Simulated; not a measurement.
A set of 12 reactions (atomization), with CCSD(T)/CBS values in kJ/mol:

| reaction | ΔE |
| --- | --- |
| `CB(S)O[SiH3]` → B• + C• + 7 H• + O• + S• + Si• | 4430.9 |
| `NC1O[SiH2]1` → C• + 5 H• + N• + O• + Si• | 3183.0 |
| `[SiH3][SiH2]CCl` → C• + Cl• + 7 H• + 2 Si• | 3410.3 |
| `N#[C][In]([F])[F]` → C• + 2 F• + In• + N• | 1939.8 |
| `OC[SiH]1BO1` → B• + C• + 5 H• + 2 O• + Si• | 3758.7 |
| `COC(OC)(OC)OC` → 5 C• + 12 H• + 4 O• | 8290.3 |
| `[CH3][AlH-]([CH3])[SeH2+]` → Al• + 2 C• + 9 H• + Se• | 4192.1 |
| `[Cl][In]([Cl])[I]` → 2 Cl• + I• + In• | 936.1 |
| `B[CH2][AlH][CH3]` → Al• + B• + 2 C• + 8 H• | 4195.2 |
| `[OH][InH][ZnH]` → 3 H• + In• + O• + Zn (atom) | 1319.3 |
| `O=C=[N][GeH2]`• → C• + Ge• + 2 H• + N• + O• | 2241.3 |
| `N=C[Si](N)(O)S` → C• + 6 H• + 2 N• + O• + S• + Si• | 4504.8 |

Computed with an electronic-structure code on PBE0-D4/def2-TZVP structures; ΔE is electronic, products minus reactants. CCSD(T)/CBS adds triple-zeta CCSD(T) − MP2 to the extrapolated MP2 energy (def2 sets, frozen cores). This one scheme is used for every species, atoms too. DFT in def2-TZVPP. B3LYP here is the variant with VWN-RPA as its local correlation; programs differ in this. No spin–orbit coupling; open shells (•) take unrestricted orbitals. Spin–orbit coupling would lower the free atoms: a little for Al, B, C, Cl, F, O, S, Si; clearly for Ge, Se; strongly for I, In. def2 core potentials past Kr. For Ge, I, In, Se outer-core shells are correlated without core-valence functions, so the limit isn't a true one: a few kJ/mol of doubt a bond, and 10 to 20 or more in all where bonds break to atoms. Scalar relativity is left out up to krypton. One conformer a species, not always the lowest.

**Question.** Give the mean, mean absolute and largest difference (level minus CCSD(T)/CBS, kJ/mol) for: PBE-D4, B3LYP-D4, ωB97X-V, ωB97M-V, B2PLYP, PBE, r2SCAN, PBE0, MP2/def2-TZVPP, CCSD/def2-TZVPP, CCSD(T)/def2-TZVPP, MP2/def2-QZVPP, SCS-MP2/def2-QZVPP, MP2/CBS(def2). (Estimate.)

**Answer.** The program gave:
```csv
level,mean,mean absolute,largest
PBE-D4,63.0,68.2,212.2
B3LYP-D4,-13.0,21.0,-65.7
ωB97X-V,12.4,15.5,32.1
ωB97M-V,8.4,17.0,27.9
B2PLYP,-47.6,48.8,-100.6
PBE,42.0,59.1,165.5
r2SCAN,3.0,16.9,43.1
PBE0,-27.2,31.0,-51.3
MP2/def2-TZVPP,-37.4,47.5,-101.9
CCSD/def2-TZVPP,-158.1,158.1,-340.8
CCSD(T)/def2-TZVPP,-99.5,99.5,-207.1
MP2/def2-QZVPP,21.8,38.5,85.5
SCS-MP2/def2-QZVPP,10.9,21.6,42.1
MP2/CBS(def2),62.1,64.6,160.1
```

The largest T1 diagnostic in the set is 0.018, for Al• (customary mark 0.045).

CCSD(T)/CBS is a level of theory with its own doubt, and the functionals carry their triple-zeta basis error, so these figures describe this set and don't rank the functionals.

Wall times of runs on species here (4 to 21 atoms): PBE-D4/def2-TZVPP single point (12 runs), 1.4 to 9.5 s each on 2 to 4 threads, plus one NVIDIA H100 GPU for 2 of the runs; wB97X-V/def2-TZVPP single point (12 runs), 4 to 11 s each on 2 to 4 threads, plus one NVIDIA H100 GPU for 2 of the runs; MP2/def2-QZVPP single point (11 runs), 4.8 to 34 s each on 2 to 4 threads, plus one NVIDIA H100 GPU for 2 of the runs; CCSD(T)/def2-TZVPP single point (11 runs), 7 s to 4.9 min each on 2 to 4 threads, plus one NVIDIA H100 GPU for 2 of the runs. They ran on various AMD EPYC and Arm Neoverse processors (where recorded). Some hosts and some GPUs were shared, so the times are rough. The program was a development build.
